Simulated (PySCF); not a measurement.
**How methods differ on the ionisation energy of Rf⁸⁸⁺**

Rf⁸⁸⁺ [Ne] 3s2 3p4 (3P) → Rf⁸⁹⁺ [Ne] 3s2 3p3 (4S), as a difference of total energies. Computed with PySCF 2.14 in an even-tempered Gaussian basis (16 s from 34 bohr⁻², ratio 2.5; 10 p from 44 bohr⁻², ratio 2.5; 4 d from 170 bohr⁻², ratio 2.7; 4 f from 260 bohr⁻², ratio 2.7), with no relativity, point nucleus. Correlated levels: outer shells: 1s2 frozen; virtual orbitals above 40 to 60 times the deepest correlated orbital energy dropped. The calculations carry no spin-orbit coupling.

```csv
method,ionisation energy (eV)
UHF,12894.0
LDA,12897.7
PBE,12900.0
PBE0,12899.0
r2SCAN,12897.5
B97-3,12898.8
B2PLYP,12897.9
MP2 (outer shells),12895.0
SCS-MP2 (outer shells),12895.0
```

Spin-orbit coupling is strong in these open shells (close to jj coupling). The scalar numbers leave it out and a first-order estimate fails, so it can dominate the gap to the real levels.

The ground level that NIST lists for one species does not belong to the high-spin term computed here, so part of any gap is the choice of state.

All relativistic terms are absent from these numbers, so their closeness to the reference says little about the methods.

For comparison: 13400 ± 300 eV (theoretical estimate listed by NIST; NIST Atomic Spectra Database, ionization energies).
